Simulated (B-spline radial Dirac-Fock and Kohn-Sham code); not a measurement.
Magnetic form factor of the 5d shell of Hs³⁴⁺

System: Hs³⁴⁺, configuration 1s2 2s2 2p6 3s2 3p6 3d10 4s2 4p6 4d10 4f14 5s2 5p6 5d6 (predicted ground configuration).

Input file task.json (cfg lists n, l and occupation; rrms is the nuclear radius in fm):

```json
{"items": [{
  "Z": 108,
  "q": 34,
  "cfg": [[1, 0, 2], [2, 0, 2], [2, 1, 6], [3, 0, 2], [3, 1, 6], [3, 2, 10], [4, 0, 2], [4, 1, 6], [4, 2, 10], [4, 3, 14], [5, 0, 2], [5, 1, 6], [5, 2, 6]],
  "A": 269,
  "rrms": 5.9666,
  "do": ["scatter"],
  "s": [0.0, 0.07, 0.09, 0.11, 0.14, 0.17, 0.2, 0.25, 0.31, 0.38, 0.46, 0.56, 0.69, 0.84, 1.03, 1.27, 1.55, 1.9, 2.33, 2.85, 3.49, 4.27, 5.23],
  "pz": [0, 0.1, 0.14, 0.21, 0.3, 0.43, 0.61, 0.88, 1.3, 1.8, 2.6, 3.8, 5.4, 7.8, 11.0, 16.0, 23.0, 33.0, 48.0, 69.0, 99.0],
  "hv_scatter": [1000, 2000, 5000, 8047.8, 17479.3, 20000, 200000, 500000]
}]}
```

Launch: `python xray_run.py task.json out`

Calculated with a radial B-spline solver, using relativistic Hartree-Fock (Dirac-Fock) wave functions, averaged over the configuration. ⟨j_K⟩ is the integral of the 5d radial density with the spherical Bessel function j_K(4πsr), s = sin θ/λ.

```
s (Å⁻¹)     ⟨j0⟩    ⟨j2⟩    ⟨j4⟩
      0   1.0000  0.0000  0.0000
   0.07   0.9871  0.0051  0.0000
   0.09   0.9788  0.0085  0.0000
   0.11   0.9684  0.0126  0.0001
   0.14   0.9492  0.0201  0.0001
   0.17   0.9259  0.0292  0.0003
    0.2   0.8987  0.0398  0.0006
   0.25   0.8455  0.0600  0.0013
   0.31   0.7710  0.0874  0.0030
   0.38   0.6732  0.1217  0.0064
   0.46   0.5539  0.1604  0.0127
   0.56   0.4050  0.2022  0.0246
   0.69   0.2322  0.2366  0.0463
   0.84   0.0844  0.2415  0.0769
   1.03  -0.0116  0.1998  0.1132
   1.27  -0.0216  0.1107  0.1357
   1.55   0.0262  0.0240  0.1180
```

Radial moments of the shell: ⟨r²⟩ = 0.3590, ⟨r⁴⟩ = 0.1786, ⟨r⁶⟩ = 0.1122 in powers of bohr.
